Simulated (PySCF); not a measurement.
Compound: benzylamine, C₇H₉N.
Structure used (GFN2-xTB), in Å, numbered top down from 1:
```xyz
17
C7H9N angstrom
N      2.6425   -0.2531    0.4922
C      1.7616    0.8101    0.0180
C      0.3162    0.3842   -0.0727
C     -0.1731   -0.2110   -1.2291
C     -1.4777   -0.6679   -1.2891
C     -2.3095   -0.5392   -0.1898
C     -1.8296    0.0462    0.9694
C     -0.5247    0.5023    1.0274
H      2.5854   -1.0521   -0.1317
H      2.3425   -0.5646    1.4109
H      2.1267    1.1222   -0.9642
H      1.8651    1.6514    0.7086
H      0.4725   -0.3114   -2.0909
H     -1.8464   -1.1242   -2.1962
H     -3.3298   -0.8906   -0.2374
H     -2.4741    0.1486    1.8305
H     -0.1547    0.9612    1.9342
```

The closed-shell SCF was solved with PySCF and density fitting under several settings on one GFN2-xTB geometry (grid level 2 and gas phase unless stated).

```tsv
settings	basis functions	SCF cycles	E (Eh)	HOMO (eV)	LUMO (eV)	dipole (D)
PBE0/pcSseg-1	181	14	-326.4772	-6.63	-0.25	1.23
wB97X-D/def2-SVPD	232	13	-326.5758	-8.57	1.43	1.24
BP86/ANO-RCC-VDZP, start guess sap	157	17	-326.9967	-5.24	-0.98	0.98
PBE0/STO-3G, fitting basis def2-universal-jkfit, damping 0.2 at the start, DIIS from the seventh cycle	49	11	-322.5221	-3.92	2.72	1.22
B97-2/pcSseg-1, energy threshold 1e-08 Eh	181	9	-326.7523	-6.37	-0.28	1.20
PBE/pcSseg-1	181	13	-326.4452	-5.24	-1.15	1.11
```

Question: Estimate the rows for these settings: (1) PBE0/pcSseg-0, IEF-PCM dimethylsulfoxide, grid level 1, start guess huckel; (2) revPBE/def2-SVPD, fitting basis def2-qzvpp-jkfit, energy threshold 1e-06 Eh.

Answer: 
```
                                                                   settings  basis functions  SCF cycles     E (Eh)  HOMO (eV)  LUMO (eV)  dipole (D)
 PBE0/pcSseg-0, IEF-PCM dimethylsulfoxide, grid level 1, start guess huckel               90          10  -325.7969      -6.47      -0.16        1.72
revPBE/def2-SVPD, fitting basis def2-qzvpp-jkfit, energy threshold 1e-06 Eh              232           8  -326.5989      -5.34      -1.11        1.08
```

Question: Over all rows, what range does the HOMO–LUMO gap span?

Answer: From 4.09 eV (PBE/pcSseg-1) to 10.00 eV (wB97X-D/def2-SVPD). The functional of the narrowest has no exact exchange, that of the widest range-separated exact exchange.

Question: And the dipole moment?

Answer: From 0.98 D (BP86/ANO-RCC-VDZP, start guess sap) to 1.72 D (PBE0/pcSseg-0, IEF-PCM dimethylsulfoxide, grid level 1, start guess huckel); the largest is 1.76 times the smallest, and the median is 1.21 D.

Question: Compare two rows with the functional PBE0: PBE0/pcSseg-1 and PBE0/STO-3G, fitting basis def2-universal-jkfit, damping 0.2 at the start, DIIS from the seventh cycle. Which energy is lower, and by how much?

Answer: PBE0/pcSseg-1 (181 functions) lies 3.9551 Eh or 2482 kcal/mol below PBE0/STO-3G, fitting basis def2-universal-jkfit, damping 0.2 at the start, DIIS from the seventh cycle (49 functions).

wB97X-D ran without the empirical dispersion term, which would shift the total energy alone. Cycle counts include a coarse-grid stage where the run had one. ANO-RCC sets were contracted for a scalar-relativistic Hamiltonian, but ran non-relativistically here. The structure is a single GFN2-xTB conformer; no vibrational corrections.

Timing: 8 timed runs behind this (inputs of 17 atoms) took 10 s to 2.2 min of wall time each (median 29 s), on one thread of Intel Xeon Platinum 8488C (where recorded). For example: TDDFT PBE0/STO-3G, 10 s; PBE0/pcSseg-0 NMR shielding, 11 s; PBE0/pcSseg-1 NMR shielding, 26 s; PBE/pcSseg-1 NMR shielding, 44 s; TDDFT wB97X-D/def2-SVPD, 62 s; BP86/ANO-RCC-VDZP NMR shielding, 2.2 min. Each time covers all that its run computed. Some hosts were shared with other jobs, which can slow a run.
